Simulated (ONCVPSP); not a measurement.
# Building the ONCV potential for cerium (Ce) (LDA (Perdew-Wang 92), fully relativistic).

The input file (ONCVPSP 4.0.1):

```
# ATOM AND REFERENCE CONFIGURATION
# atsym  z   nc   nv     iexc    psfile
  Ce 58.00    9    4  -001012      upf
#
#   n    l    f
    1    0    2.00
    2    0    2.00
    2    1    6.00
    3    0    2.00
    3    1    6.00
    3    2   10.00
    4    0    2.00
    4    1    6.00
    4    2   10.00
    5    0    2.00
    5    1    6.00
    5    2    2.00
    6    0    2.00
#
# PSEUDOPOTENTIAL AND OPTIMIZATION
# lmax
    3
#
#   l,   rc,      ep,       ncon, nbas, qcut
    0    2.40    0.00    4    8    4.50
    1    1.80    0.00    4    8    4.40
    2    2.65    0.00    4    8    3.50
    3    1.80    0.06    4    7    6.90
#
# LOCAL POTENTIAL
# lloc, lpopt,  rc(5),   dvloc0
    3    5    1.80    0.00
#
# VANDERBILT-KLEINMAN-BYLANDER PROJECTORs
# l, nproj, debl
    0    2    3.80
    1    2    3.00
    2    1    2.60
    3    0    1.80
#
# MODEL CORE CHARGE
# icmod, fcfact, rcfact
    1    0.50    0.00
#
# LOG DERIVATIVE ANALYSIS
# epsh1, epsh2, depsh
   -3.00    5.00    0.02
#
# OUTPUT GRID
# rlmax, drl
    6.00    0.01
#
# TEST CONFIGURATIONS
# ncnf
    4
# nvcnf
#   n    l    f
    5
    5    0    2.00
    5    1    6.00
    5    2    1.00
    6    0    2.00
    4    3    1.00
#
    5
    5    0    2.00
    5    1    6.00
    5    2    1.00
    6    0    1.00
    4    3    1.00
#
    5
    5    0    2.00
    5    1    6.00
    5    2    1.00
    6    0    0.00
    4    3    1.00
#
    5
    5    0    2.00
    5    1    6.00
    5    2    2.00
    6    0    1.00
    4    3    1.00
#
```

Command:

```bash
oncvpspr.x < Ce.dat > Ce.out
```

Resulting log (shortened: citation, most of the input echo, consistency checks and plot data are left out):

```
ONCVPSP  (Optimized Norm-Conservinng Vanderbilt PSeudopotential)
relativistic version 4.0.1

#   n    l    f        energy (Ha)
    1    0    2.00    -1.4773946D+03
    2    0    2.00    -2.3674719D+02
    2    1    6.00    -2.0723860D+02    -2.2362777D+02
    3    0    2.00    -5.1243139D+01
    3    1    6.00    -4.2459506D+01    -4.5677465D+01
    3    2   10.00    -3.2000608D+01    -3.2692025D+01
    4    0    2.00    -1.0593743D+01
    4    1    6.00    -7.8199817D+00    -8.5228315D+00
    4    2   10.00    -4.2848915D+00    -4.4091002D+00
    5    0    2.00    -1.6171782D+00
    5    1    6.00    -9.1689609D-01    -1.0286362D+00
    5    2    2.00    -1.4997278D-01    -1.5942879D-01
    6    0    2.00    -1.5220990D-01

Reference configufation results
  iterations    25
  all-electron total energy (Ha)   -8.85842598D+03

Begin loop to  construct optimized pseudo wave functions
and semi-local pseudopoentials for all angular momenta

Calculating optimized projector #   1

 for l=   0

    Fraction of norm inside rc  0.954872
    Optimizing pswf for qcut=   4.50 a_B^-1,  ecut=  10.11 Ha
    Residual kinetic energy error=  3.65D-05 Ha

    Energy error per electron        Cutoff
         Ha          eV             Ha
         0.01000     0.27211        5.22
         0.00100     0.02721        7.64
         0.00010     0.00272        9.34
         0.00001     0.00027       24.62

Calculating optimized projector #   2

 for l=   0

    Fraction of norm inside rc  0.077385
    Optimizing pswf for qcut=   4.50 a_B^-1,  ecut=  10.11 Ha
    Residual kinetic energy error=  4.48D-05 Ha

    Energy error per electron        Cutoff
         Ha          eV             Ha
         0.01000     0.27211        2.82
         0.00100     0.02721        7.30
         0.00010     0.00272        9.39
         0.00001     0.00027       18.59

   Wellstate for l =  1  n =  7 kap= -2
     eigenvalue =   2.0831
     asymptotic potential =   2.5831
     half-point radius =  3.5916

Calculating optimized projector #   1

 for l=   1

    Fraction of norm inside rc  0.589726
    Optimizing pswf for qcut=   4.39 a_B^-1,  ecut=   9.63 Ha
    Residual kinetic energy error=  4.83D-03 Ha

    Energy error per electron        Cutoff
         Ha          eV             Ha
         0.01000     0.27211        7.68
         0.00100     0.02721       32.81
         0.00010     0.00272       61.01
         0.00001     0.00027       71.97

Calculating optimized projector #   2

 for l=   1

    Fraction of norm inside rc  0.089488
    Optimizing pswf for qcut=   4.39 a_B^-1,  ecut=   9.63 Ha
    Residual kinetic energy error=  9.91D-03 Ha

    Energy error per electron        Cutoff
         Ha          eV             Ha
         0.01000     0.27211        9.52
         0.00100     0.02721       21.67
         0.00010     0.00272       51.09
         0.00001     0.00027       69.50

   Wellstate for l =  1  n =  7 kap=  1
     eigenvalue =   1.9714

Calculating optimized projector #   1

 for l=   1

    Fraction of norm inside rc  0.645223
    Optimizing pswf for qcut=   4.39 a_B^-1,  ecut=   9.63 Ha
    Residual kinetic energy error=  4.78D-03 Ha

    Energy error per electron        Cutoff
         Ha          eV             Ha
         0.01000     0.27211        6.59
         0.00100     0.02721       34.35
         0.00010     0.00272       61.63
         0.00001     0.00027       79.18

Calculating optimized projector #   2

 for l=   1

    Fraction of norm inside rc  0.091603
    Optimizing pswf for qcut=   4.39 a_B^-1,  ecut=   9.63 Ha
    Residual kinetic energy error=  9.52D-03 Ha

    Energy error per electron        Cutoff
         Ha          eV             Ha
         0.01000     0.27211        9.36
         0.00100     0.02721       22.59
         0.00010     0.00272       60.66
         0.00001     0.00027       74.89

Calculating optimized projector #   1

 for l=   2

    Fraction of norm inside rc  0.564766
    Optimizing pswf for qcut=   3.49 a_B^-1,  ecut=   6.11 Ha
    Residual kinetic energy error=  1.07D-03 Ha

    Energy error per electron        Cutoff
         Ha          eV             Ha
         0.01000     0.27211        4.54
         0.00100     0.02721        6.25
         0.00010     0.00272       19.67
         0.00001     0.00027       32.58

Calculating optimized projector #   1

 for l=   2

    Fraction of norm inside rc  0.584871
    Optimizing pswf for qcut=   3.49 a_B^-1,  ecut=   6.11 Ha
    Residual kinetic energy error=  1.33D-03 Ha

    Energy error per electron        Cutoff
         Ha          eV             Ha
         0.01000     0.27211        4.65
         0.00100     0.02721        6.64
         0.00010     0.00272       24.88
         0.00001     0.00027       33.08

WARNING wellstate: localized bound state found for n= 4 l= 3
WARNING this state with energy -0.42404128
WARNING will be used for the first projector

Calculating optimized projector #   1

 for l=   3

    Fraction of norm inside rc  0.923231
    Optimizing pswf for qcut=   6.90 a_B^-1,  ecut=  23.78 Ha
    Residual kinetic energy error=  3.71D-02 Ha

    Energy error per electron        Cutoff
         Ha          eV             Ha
         0.01000     0.27211       45.93
         0.00100     0.02721       62.87
         0.00010     0.00272       85.16

   Wellstate for l =  3  n =  4 kap=  3
     eigenvalue =   0.0600

Calculating optimized projector #   1

 for l=   3

    Fraction of norm inside rc  0.925855
    Optimizing pswf for qcut=   6.90 a_B^-1,  ecut=  23.78 Ha
    Residual kinetic energy error=  3.78D-02 Ha

    Energy error per electron        Cutoff
         Ha          eV             Ha
         0.01000     0.27211       46.45
         0.00100     0.02721       62.95
         0.00010     0.00272       85.33

Construct Vanderbilt / Kleinmman-Bylander projectors

B matrix Hermiticity error, ll=  0  kap= -1
   1   2    1.1184D-04

  Orthonormal projector coefficients  1.1212E+01 -5.0622E+00

B matrix Hermiticity error, ll=  1  kap= -2
   1   2   -3.2708D-04

  Orthonormal projector coefficients  1.0561E+01 -5.0630E+00

B matrix Hermiticity error, ll=  1  kap=  1
   1   2   -3.5250D-04

  Orthonormal projector coefficients  1.0221E+01 -5.3999E+00

 Orthonormal scalar projector coefficients, l =  1
  1.0445E+01 -5.1737E+00  1.4900E-03 -3.8639E-04

 Orthonormal spin-orbit projector coefficients, l =  1
  4.6626E-01  1.1801E-01 -1.1299E-01 -2.0018E-02

 Orthonormal scalar projector coefficients, l =  2
  5.0393E+01  1.0051E-03

 Orthonormal spin-orbit projector coefficients, l =  2
 -1.4854E+00  2.2731E-02

 Orthonormal scalar projector coefficients, l =  3

 Orthonormal spin-orbit projector coefficients, l =  3

Model core correction analysis
  based on d2Exc/dn_idn_j

d2excae - all-electron derivatives

   -1.931237D-02   -1.680818D-02   -7.600991D-03   -1.377750D-03
   -1.680823D-02   -1.609174D-02   -8.872384D-03   -1.433769D-03
   -7.601038D-03   -8.872422D-03   -7.120895D-03   -1.351787D-03
   -1.377769D-03   -1.433784D-03   -1.351824D-03   -4.875927D-04

d2excps - pseudofunction derivatives with no core correction

   -3.610376D-02   -2.667949D-02   -1.103892D-02   -3.026814D-03
   -2.668044D-02   -2.507815D-02   -1.314847D-02   -2.312353D-03
   -1.103922D-02   -1.314868D-02   -1.016427D-02   -1.886781D-03
   -3.027287D-03   -2.312430D-03   -1.886899D-03   -7.809330D-04

rms 2nd derivative error    6.298443E-03

Polynomial model core charge

d2excps - pseudofunction derivatives with core correction

   -2.055476D-02   -1.942208D-02   -9.544388D-03   -1.502107D-03
   -1.942194D-02   -2.076782D-02   -1.208952D-02   -1.678741D-03
   -9.544395D-03   -1.208961D-02   -9.848830D-03   -1.772653D-03
   -1.502126D-03   -1.678778D-03   -1.772770D-03   -6.233329D-04

rms 2nd derivative error    2.140273E-03

Pseudoatom total energy  -38.980956

Diagnostic tests using Vanderbilt-Kleinman-Bylander pseudopotentials
  relativistic with J = L +/- 1/2 projectors

   l  kap   rcore       rmatch      e in        delta e    norm test   slope test

   0  -1   2.4038624   2.4768488  -1.6171782   0.0000003   1.0001335   1.0001274
   0  -1   2.4038624   2.4768488  -0.1522099   0.0000012   1.0000204   1.0000169

   1  -2   1.8038754   1.8586449  -0.9168961  -0.0000097   0.9998881   0.9999155
   1   1   1.8038754   1.8586449  -1.0286362  -0.0000019   1.0002766   1.0002787
   1  -2   1.8038754   1.8586449   2.0831039   0.0000227   1.0003202   1.0003202
   1   1   1.8038754   1.8586449   2.0439649   0.0000352   1.0003111   1.0003111

   2  -3   2.6611863   2.7419856  -0.1499728  -0.0000011   0.9999995   1.0000112
   2   2   2.6611863   2.7419856  -0.1594288   0.0000012   1.0000015   0.9999933

   3  -4   1.8038754   1.8586449  -0.4240413  -0.0059817   1.0051724   1.0000742
   3   3   1.8038754   1.8586449  -0.4380541   0.0080312   0.9931286   0.9998731

Diagnostic tests using Vanderbilt-Kleinman-Bylander pseudopotentials
  relativistic with scalar and spin-orbit non-local projectors

   l  kap   rcore       rmatch      e in        delta e    norm test   slope test

   0  -1   2.4038624   2.4768488  -1.6171782   0.0000003   1.0001335   1.0001274
   0  -1   2.4038624   2.4768488  -0.1522099   0.0000012   1.0000204   1.0000169

   1  -2   1.8038754   1.8586449  -0.9168961  -0.0004047   0.9988516   0.9980537
   1   1   1.8038754   1.8586449  -1.0286362  -0.0004352   1.0008990   1.0002305
   1  -2   1.8038754   1.8586449   2.0831039  -0.0002655   1.0002416   1.0002416
   1   1   1.8038754   1.8586449   2.0439649  -0.0001433   1.0002433   1.0002433

   2  -3   2.6611863   2.7419856  -0.1499728  -0.0001850   1.0000677   0.9986393
   2   2   2.6611863   2.7419856  -0.1594288  -0.0001944   1.0000940   0.9987163

   3  -4   1.8038754   1.8586449  -0.4240413  -0.0059817   1.0051724   1.0000742
   3   3   1.8038754   1.8586449  -0.4380541   0.0080312   0.9931286   0.9998731

Ghost test for J = L + 1/2

 Testing for bound ghosts
   n   l    E NL Schr. Eq   E Basis Diag.   E Cutoff

       0                       -7.379075     45.81  WARNING - GHOST(-)
   1   0       -1.617178       -1.610949     45.81
   2   0       -0.152209       -0.134534     45.81

       1                       -0.968118     92.93  WARNING - GHOST(-)
   2   1       -0.916906       -0.915999     92.93

   3   2       -0.149974       -0.145007     36.41

 Testing for highly-localized positive-energy ghosts
       l    <radius>/rc     E Basis Diag.   E Cutoff

       2        0.747847        5.616307     36.41  WARNING - GHOST(+)

       2        0.939474       21.991760     36.41  WARNING - GHOST(+)

       2        0.467141       53.502834     36.41  WARNING - GHOST(+)

Ghost test for J = L - 1/2

 Testing for bound ghosts
   n   l    E NL Schr. Eq   E Basis Diag.   E Cutoff

       0                       -7.379075     45.81  WARNING - GHOST(-)
   1   0       -1.617178       -1.610949     45.81
   2   0       -0.152209       -0.134534     45.81

   2   1       -1.028638       -1.027871     92.93

   3   2       -0.159428       -0.154436     36.41

 Testing for highly-localized positive-energy ghosts
       l    <radius>/rc     E Basis Diag.   E Cutoff

       1        0.341692       -0.894255     92.93  WARNING - GHOST(+)

       2        0.785264        5.640043     36.41  WARNING - GHOST(+)

       2        0.983941       22.069881     36.41  WARNING - GHOST(+)

       2        0.463215       56.557609     36.41  WARNING - GHOST(+)

Test configuration 0

   n   l kap    f        eae           eps        diff
   1   0  -1  2.0000-1477.39460254
   2   0  -1  2.0000 -236.74719066
   2   1  -2  4.0000 -207.23860157
   2   1   1  2.0000 -223.62777428
   3   0  -1  2.0000  -51.24313890
   3   1  -2  4.0000  -42.45950643
   3   1   1  2.0000  -45.67746480
   3   2  -3  6.0000  -32.00060799
   3   2   2  4.0000  -32.69202529
   4   0  -1  2.0000  -10.59374287
   4   1  -2  4.0000   -7.81998167
   4   1   1  2.0000   -8.52283152
   4   2  -3  6.0000   -4.28489154
   4   2   2  4.0000   -4.40910017
   5   0  -1  2.0000   -1.61717820   -1.61717789    3.10E-07
   5   1  -2  4.0000   -0.91689609   -0.91690577   -9.69E-06
   5   1   1  2.0000   -1.02863620   -1.02863807   -1.88E-06
   5   2  -3  1.2000   -0.14997278   -0.14997387   -1.09E-06
   5   2   2  0.8000   -0.15942879   -0.15942763    1.16E-06
   6   0  -1  2.0000   -0.15220990   -0.15220867    1.24E-06

    Total energies and differences
      AE_ref= -8.85842598E+03  AE_tst= -8.85842598E+03  dif=  0.00E+00
      PS_ref= -3.89809562E+01  PS_tst= -3.89809562E+01  dif= -1.99E-13
      PSP excitation error=  1.99E-13

Test configuration 1

psatom_r: WARNING lschvkbb convergence error n,l,kap,iter=   2   1  -2

ea(ii),et,emin,emax -9.841787E-01 -1.055976E+00 -1.055976E+00 -1.055976E+00

psatom_r: WARNING lschvkbb convergence error n,l,kap,iter=   1   0  -1

ea(ii),et,emin,emax -1.652403E+00 -1.817643E+00 -1.817643E+00 -1.817643E+00

psatom_r: WARNING lschvkbb convergence error n,l,kap,iter=   2   1  -2

ea(ii),et,emin,emax -9.841787E-01 -1.082597E+00 -1.082597E+00 -1.082597E+00

psatom_r: WARNING lschvkbb convergence error n,l,kap,iter=   3   2  -3

ea(ii),et,emin,emax -2.134527E-01 -1.921075E-01 -1.921075E-01 -1.921075E-01

psatom_r: WARNING lschvkbb convergence error n,l,kap,iter=   2   0  -1

ea(ii),et,emin,emax -2.018254E-01 -1.816429E-01 -1.816429E-01 -1.816429E-01
run_config_r: WARNING for fully non-local PS atom,
 WARNING no output for configuration 2

Test configuration 2

psatom_r: WARNING lschvkbb convergence error n,l,kap,iter=   2   1  -2

ea(ii),et,emin,emax -1.061074E+00 -1.119484E+00 -1.119484E+00 -1.119484E+00

psatom_r: WARNING lschvkbb convergence error n,l,kap,iter=   1   0  -1

ea(ii),et,emin,emax -1.760672E+00 -1.936739E+00 -1.936739E+00 -1.936739E+00

psatom_r: WARNING lschvkbb convergence error n,l,kap,iter=   2   1  -2

ea(ii),et,emin,emax -1.061074E+00 -1.167182E+00 -1.167182E+00 -1.167182E+00

psatom_r: WARNING lschvkbb convergence error n,l,kap,iter=   3   2  -3

ea(ii),et,emin,emax -2.926606E-01 -2.633945E-01 -2.633945E-01 -2.633945E-01

psatom_r: WARNING lschvkbb convergence error n,l,kap,iter=   2   0  -1

ea(ii),et,emin,emax -2.701359E-01 -2.431223E-01 -2.431223E-01 -2.431223E-01
run_config_r: WARNING for fully non-local PS atom,
 WARNING no output for configuration 3

Test configuration 3

psatom_r: WARNING lschvkbb convergence error n,l,kap,iter=   2   1  -2

ea(ii),et,emin,emax -1.224204E+00 -1.298526E+00 -1.298526E+00 -1.298526E+00

psatom_r: WARNING lschvkbb convergence error n,l,kap,iter=   1   0  -1

ea(ii),et,emin,emax -1.924367E+00 -2.116804E+00 -2.116804E+00 -2.116804E+00

psatom_r: WARNING lschvkbb convergence error n,l,kap,iter=   2   1  -2

ea(ii),et,emin,emax -1.224204E+00 -1.346625E+00 -1.346625E+00 -1.346625E+00

psatom_r: WARNING lschvkbb convergence error n,l,kap,iter=   3   2  -3

ea(ii),et,emin,emax -4.501685E-01 -4.051517E-01 -4.051517E-01 -4.051517E-01

psatom_r: WARNING lschvkbb convergence error n,l,kap,iter=   2   0  -1

ea(ii),et,emin,emax -4.037553E-01 -3.633798E-01 -3.633798E-01 -3.633798E-01
run_config_r: WARNING for fully non-local PS atom,
 WARNING no output for configuration 4

Test configuration 4

psatom_r: WARNING lschvkbb convergence error n,l,kap,iter=   1   0  -1

ea(ii),et,emin,emax -1.719345E+00 -1.547411E+00 -1.547411E+00 -1.547411E+00

psatom_r: WARNING lschvkbb convergence error n,l,kap,iter=   2   1  -2

ea(ii),et,emin,emax -1.030530E+00 -1.096247E+00 -1.096247E+00 -1.096247E+00

psatom_r: WARNING lschvkbb convergence error n,l,kap,iter=   3   2  -3

ea(ii),et,emin,emax -2.786141E-01 -2.507527E-01 -2.507527E-01 -2.507527E-01

psatom_r: WARNING lschvkbb convergence error n,l,kap,iter=   4   3  -4

ea(ii),et,emin,emax -5.200188E-01 -4.680169E-01 -4.680169E-01 -4.680169E-01
run_config_r: WARNING for fully non-local PS atom,
 WARNING no output for configuration 5
```

Note: ghosts flagged at negative energy: s at -200.8 eV, p3/2 at -26.3 eV, p1/2 at -24.3 eV; GHOST(+) flagged for d5/2 at 152.8 eV, d3/2 at 153.5 eV, d5/2 at 598.4 eV. A true bound ghost makes a file unfit for plane-wave use.

The run took about 6.8 s on one core of a shared server CPU.
